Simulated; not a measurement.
Harmonic frequencies (cm⁻¹) at PBE0-D4/def2-TZVP from the program: 172, 211, 221, 231, 255, 339, 357, 374, 382, 466, 569, 626, 663, 677, 682, 688, 702, 977, 1022, 1545, 1548, 3601, 3604, 3664, 3666, 3705, 3705.

Each molecule was computed in one conformer, which needn't be the lowest.

Task: Which molecule is it?
A. `[NH]=[W](=[NH])([OH])[Cl]`
B. `[CH3][W]([NH2])(=[O])=[S]`
C. `C[N]=[W]([F])([F])=[N]C`
D. `[NH]=[W](=[NH])([NH2])[NH2]`

Result: D.

Wall-clock times of runs on species here: PBE0-D4/def2-TZVP vibrational analysis (4 runs), 95 s to 3.6 min each. They ran on 2 to 4 threads of various AMD EPYC, Arm Neoverse and Intel Xeon processors, plus one NVIDIA H100 GPU for one of the runs. Shared hosts and GPUs; development build.
